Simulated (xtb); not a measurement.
isocyanic acid (CHNO), singlet, at a GFN2-xTB geometry. Base run: GFN2-xTB run with xtb.

The xtb input:
```
$ xtb mol.xyz --gfn 2 --chrg 0 --uhf 0 --json

# file mol.xyz
4

N     -1.09019945     0.19550444     0.26322046
C      0.04813358    -0.04939770     0.01378604
O      1.14545157    -0.10550804    -0.33882666
H     -1.82101787    -0.22808056     0.78535375
```

Variants of this job, named by their change:

| change | ΔE vs base (eV) | SCF cycles | dipole (D) |
|---|---|---|---|
| base | 0.00 | 9 | 2.55 |
| charge = 1; multiplicity = 2 | 17.08 | 13 | - |
| charge = 2; multiplicity = 1 | 43.60 | 17 | - |
| charge = 0; multiplicity = 5 | 16.37 | 12 | 3.01 |
| charge = 0; multiplicity = 3 | 7.10 | 12 | 2.67 |
| charge = -1; multiplicity = 2 | -1.03 | 10 | - |
| charge = 1; multiplicity = 4 | 24.83 | 11 | - |

All states are at the same geometry, so the differences are vertical. In GFN-xTB differences between charges lack an empirical shift and aren't ionisation energies, and spin states lack spin polarisation.
